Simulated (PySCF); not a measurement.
## A survey of $^{17}$O NMR shifts

- GFN2-xTB geometry
- GIAO PBE0/pcSseg-1 shieldings
- program: PySCF
- a single conformation, non-relativistic Hamiltonian, isolated molecule, one averaged value for each set of equivalent atoms

Shieldings were converted by a linear fit to measured shifts: $^{17}$O (scatter 10.7 ppm rms, 12.2 ppm with the 3 outliers that the fit left out vs liquid water, solution or neat liquid). Occasional misses reach two or three times the rms, and more in compound classes unlike the fitted ones.

Problem. Give the $^{17}$O shifts of `COCCC(=O)F`, `COC1=CCC1=O`, `OCc1ccco1`, `Cc1cc(C)pc(C=O)c1`, `Cc1cpc(C)c(C=O)c1`, `O=C1CCO[C@H]1C(F)F`, `C[C@@H]1C=C1OC=O`.

Solution. 
| compound | environment | δ (ppm) |
| --- | --- | --- |
| [CH3:1][O:2][CH2:3][CH2:4][C:5](=[O:6])[F:7] | O6: carbonyl oxygen | 367.6 |
| [CH3:1][O:2][CH2:3][CH2:4][C:5](=[O:6])[F:7] | O2: ether oxygen | -14.9 |
| [CH3:1][O:2][C:3]1=[CH:4][CH2:5][C:6]1=[O:7] | O7: ketone oxygen | 512.6 |
| [CH3:1][O:2][C:3]1=[CH:4][CH2:5][C:6]1=[O:7] | O2: ether oxygen | 60.3 |
| [OH:1][CH2:2][c:3]1[cH:4][cH:5][cH:6][o:7]1 | O7: aromatic ring oxygen | 232.0 |
| [OH:1][CH2:2][c:3]1[cH:4][cH:5][cH:6][o:7]1 | O1: alcohol oxygen | -1.2 |
| Cc1cc(C)pc(C=O)c1 | aldehyde oxygen | 562.1 |
| Cc1cpc(C)c(C=O)c1 | aldehyde oxygen | 573.0 |
| [O:1]=[C:2]1[CH2:3][CH2:4][O:5][C@H:6]1[CH:7]([F:8])[F:9] | O1: ketone oxygen | 569.9 |
| [O:1]=[C:2]1[CH2:3][CH2:4][O:5][C@H:6]1[CH:7]([F:8])[F:9] | O5: ether oxygen | 5.8 |
| [CH3:1][C@@H:2]1[CH:3]=[C:4]1[O:5][CH:6]=[O:7] | O7: ester carbonyl oxygen | 389.5 |
| [CH3:1][C@@H:2]1[CH:3]=[C:4]1[O:5][CH:6]=[O:7] | O5: ester alkoxy oxygen | 178.6 |

Timing: 7 timed runs behind this (PBE0/pcSseg-1 NMR shielding; inputs of 13 to 19 atoms) took 14 s to 2.2 min of wall time each (median 18 s), on one thread of various Arm Neoverse and Intel Xeon processors (where recorded). Some hosts were shared with other jobs.
